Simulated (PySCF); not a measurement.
C₄H₁₁BClN, singlet, at a GFN2-xTB geometry, with bond 8-4 at 1.8 times its length. Base run: CASSCF(4,5)/STO-3G run with PySCF.

PySCF was given this input:
```python
from pyscf import gto, scf, mcscf
import numpy

mol = gto.Mole()
mol.atom = '''
    B    -0.003572   -0.361203    0.081828
    Cl    1.265805   -0.983497    1.115631
    C    -0.406090   -1.242642   -1.189930
    C     0.291847   -0.760340   -2.470330
    H    -1.485326   -1.242558   -1.360234
    H    -0.122734   -2.284824   -1.029086
    H     1.371543   -0.807518   -2.350612
    H    -0.195673    1.091697   -2.878092
    H     0.013447   -1.384340   -3.317255
    N    -0.565346    0.867298    0.393637
    C    -1.605753    1.508078   -0.382912
    C    -0.185973    1.686800    1.527621
    H    -2.475899    1.707691    0.248946
    H    -1.245816    2.461830   -0.779435
    H    -1.910333    0.877513   -1.210931
    H     0.181132    2.657523    1.183244
    H    -1.050504    1.853774    2.175994
    H     0.595901    1.195341    2.099222
'''
mol.basis = 'sto-3g'
mol.charge = 0
mol.spin = 0
mol.verbose = 4
mol.build()

mf = scf.RHF(mol)
mf.kernel()
mc = mcscf.CASSCF(mf, 5, 4)
mc.fix_spin_(ss=0.0)
mc.kernel()
occ = numpy.linalg.eigvalsh(mc.fcisolver.make_rdm1(mc.ci, mc.ncas, mc.nelecas))[::-1]
ss = mc.fcisolver.spin_square(mc.ci, mc.ncas, mc.nelecas)[0]
print('natural occupations', occ.round(4), ' <S^2>', round(ss, 4))
```

The base run was repeated with changes; each row names its change, and settings that it needs were set with it.

| change | ΔE vs base (mEh) | natural occupations | <S^2> of the state |
|---|---|---|---|
| base | 0.000 | 1.98 1.72 0.28 0.02 0.00 | 0.00 |
| state_average = 2 states | 9.809 | - | - |
| start = MP2 natural orbitals | 0.000 | 1.98 1.72 0.28 0.02 0.00 | 0.00 |
| active space = 4 electrons, 3 orbitals | 11.605 | 2.00 1.72 0.28 | 0.00 |
| correction = SC-NEVPT2 | -287.1 | 1.98 1.72 0.28 0.02 0.00 | 0.00 |
| orbitals = fixed (CASCI); correction = SC-NEVPT2 | ? | 1.99 1.75 0.25 0.01 0.00 | 0.00 |
| active space = 2 electrons, 2 orbitals | 11.852 | 1.72 0.28 | 0.00 |
| fix_spin_ = off | 0.000 | 1.98 1.72 0.28 0.02 0.00 | 0.00 |
| orbitals = fixed (CASCI) | ? | 1.99 1.75 0.25 0.01 0.00 | 0.00 |
| active space = 6 electrons, 8 orbitals | -25.028 | 1.98 1.97 1.72 0.28 0.03 0.02 0.00 0.00 | 0.00 |
| active space = 8 electrons, 7 orbitals | ? | ? | 0.00 |

Q: Fill in the missing entries.

A: 
- orbitals = fixed (CASCI); correction = SC-NEVPT2, ΔE vs base (mEh): -283.2
- orbitals = fixed (CASCI), ΔE vs base (mEh): 19.978
- active space = 8 electrons, 7 orbitals, ΔE vs base (mEh): -13.590
- active space = 8 electrons, 7 orbitals, natural occupations: 2.00 1.98 1.98 1.72 0.28 0.03 0.02

Active orbitals are taken around the Fermi level unless the row says otherwise; CASSCF can end in different local minima, and two programs can end on different orbitals. State-averaged rows give the lowest state.
